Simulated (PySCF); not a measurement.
Compound: C₆H₁₀FO (doublet state).
Z-matrix (Å and degrees, GFN2-xTB geometry), rows numbered from 1:
```
C 
O   1  1.4164
C   2  1.3672  1  114.80
F   3  1.3951  2  109.75  1   -68.18
C   3  1.5319  2  109.51  1   172.44
C   5  1.4824  3  115.50  2   -76.40
C   6  1.4815  5   94.17  3  -117.01
C   7  1.5417  6   88.26  5    -0.34
H   1  1.0959  2  110.73  3   -59.51
H   1  1.0872  2  106.05  3  -178.70
H   1  1.0935  2  111.04  3    62.14
H   3  1.1061  2  112.52  1    47.61
H   5  1.0961  3  106.09  2    53.60
H   6  1.0696  5  132.19  3    57.94
H   7  1.0946  6  115.39  5  -117.33
H   7  1.0953  6  115.58  5   116.82
H   8  1.0872  5  113.82  3     0.18
H   8  1.0863  5  114.01  3  -125.83
```

The hyperfine couplings belong to this conformer and change with its torsions.

Identity: `CO[C@H](F)[C@@H]1[CH]CC1` [radical].

The calculation used PySCF 2.14.0, UKS B3LYP, pcH-1 on C F H O, non-relativistic, mean-field spin-orbit, GIAO. One conformer (not necessarily the lowest) at the GFN2-xTB geometry, without solvent, vibrations or thermal averaging. The geometry wasn't refined by DFT: couplings that depend on bond lengths, twists or pyramidal angles can differ widely from those at the functional's own minimum. Stability of the SCF solution: not tested.

Principal values of hyperfine tensors in MHz (contact and dipolar terms together), for some of the nuclei:

```json
{"atom": "H15", "isotope": "1H", "A1": "116.96", "A2": "117.86", "A3": "130.28"}
{"atom": "H13", "isotope": "1H", "A1": "105.36", "A2": "106.35", "A3": "118.35"}
{"atom": "C6", "isotope": "13C", "A1": "14.91", "A2": "16.32", "A3": "255.03"}
{"atom": "C3", "isotope": "13C", "A1": "78.21", "A2": "78.83", "A3": "91.92"}
{"atom": "H14", "isotope": "1H", "A1": "-101.23", "A2": "-63.20", "A3": "-24.68"}
{"atom": "C7", "isotope": "13C", "A1": "-38.31", "A2": "-35.00", "A3": "-33.36"}
{"atom": "C5", "isotope": "13C", "A1": "-36.84", "A2": "-34.52", "A3": "-31.81"}
{"atom": "F4", "isotope": "19F", "A1": "-3.76", "A2": "-1.61", "A3": "42.29"}
```

**Question.** Give the isotropic coupling of each nucleus in MHz and in mT (g = 2.0027), and the anisotropic part.

**Answer.** a_iso is a third of the trace, T = A − a_iso, and a(mT) = a(MHz)/(g × 13.996).

```json
{"atom": "H15", "a_iso (MHz)": "121.70", "a_iso (mT)": "4.342", "T1": "-4.74", "T2": "-3.84", "T3": "8.58"}
{"atom": "H13", "a_iso (MHz)": "110.02", "a_iso (mT)": "3.925", "T1": "-4.66", "T2": "-3.67", "T3": "8.33"}
{"atom": "C6", "a_iso (MHz)": "95.42", "a_iso (mT)": "3.404", "T1": "-80.51", "T2": "-79.10", "T3": "159.61"}
{"atom": "C3", "a_iso (MHz)": "82.99", "a_iso (mT)": "2.961", "T1": "-4.78", "T2": "-4.16", "T3": "8.94"}
{"atom": "H14", "a_iso (MHz)": "-63.04", "a_iso (mT)": "-2.249", "T1": "-38.19", "T2": "-0.16", "T3": "38.35"}
{"atom": "C7", "a_iso (MHz)": "-35.56", "a_iso (mT)": "-1.269", "T1": "-2.75", "T2": "0.56", "T3": "2.20"}
{"atom": "C5", "a_iso (MHz)": "-34.39", "a_iso (mT)": "-1.227", "T1": "-2.45", "T2": "-0.13", "T3": "2.58"}
{"atom": "F4", "a_iso (MHz)": "12.31", "a_iso (mT)": "0.439", "T1": "-16.07", "T2": "-13.91", "T3": "29.99"}
```

**Question.** What spin density at the nucleus of F4 lies behind its contact coupling (g_N = 5.25774)?

**Answer.** a_FC = (2μ0/3) gₑ μB g_N μN ρ(0)/(2S·h) = 800.24 MHz × g_N × ρ(0)/(2S), with ρ in bohr⁻³. With a_FC = 12.31 MHz and 2S = 1, ρ(0) = 0.002925 bohr⁻³.

**Question.** H16 (1H, g_N = 5.58569) isn't in the table. Its spin density at the nucleus is 0.02714 bohr⁻³. What is its contact coupling?

**Answer.** By the same relation, a_FC = 121.3 MHz. Its full tensor has the principal values 116.75, 117.77, 129.48 MHz.

**Question.** Name the largest traceless tensor T of the table and describe it.

**Answer.** C6: -80.5, -79.1, 159.6 MHz, axial, in the ratio −1:−1:+2, the form that spin in one p orbital centred on that nucleus gives.

**Question.** In a single crystal, with the field along each principal axis of the tensor of C6 in turn, what first-order splitting does this nucleus give (isotropic g, quadrupole terms neglected)?

**Answer.** 2 lines (I = 1/2), spaced by |A_i|/(g × 13.996): 0.53, 0.58, 9.10 mT along the axes of A1, A2 and A3.

Run time: the PySCF run behind this (18 atoms in its input) took 1.9 min of wall time on one thread (processor not recorded).
